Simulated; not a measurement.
Reaction (substitution at a C–O bond): `CC(C)(C)O[Si]Cl` + `CC(C)CO` → `CC(C)COC(C)(C)C` + `O[Si]Cl`

Gas-phase electronic energies from the program, PBE0-D4/def2-TZVP geometries. CCSD(T)/CBS adds triple-zeta CCSD(T) − MP2 to the extrapolated MP2 energy (def2 sets, frozen cores). This one scheme is used for every species. Functionals use def2-TZVPP. One conformer a species, not always the lowest.

```json
{"species": "`CC(C)(C)O[Si]Cl`", "B2PLYP energy (Eh)": "-982.50315"}
{"species": "`CC(C)CO`", "B2PLYP energy (Eh)": "-233.55561"}
{"species": "`CC(C)COC(C)(C)C`", "B2PLYP energy (Eh)": "-390.70757"}
{"species": "`O[Si]Cl`", "B2PLYP energy (Eh)": "-825.35303"}
```

Problem. Work out ΔE.

Solution. ΔE = (-390.70757) + (-825.35303) − (-982.50315) − (-233.55561) = -0.00184 Eh = -4.8 kJ/mol. CCSD(T)/CBS gives -7.1 kJ/mol.

Largest T1 diagnostic among the species: 0.014.

In def2-TZVPP, CCSD(T) changes the Hartree–Fock value by −3.3 kJ/mol (the triples alone add +0.4 kJ/mol) and MP2 changes it by −3.3 kJ/mol.

Wall times of runs on species here: PBE0-D4/def2-TZVP vibrational analysis (2 runs), 26 s to 2.6 min each. They ran on 2 threads of AMD EPYC 7R13 (where recorded), plus one NVIDIA H100 GPU for one of the runs. Some shared hosts and GPUs; development build.
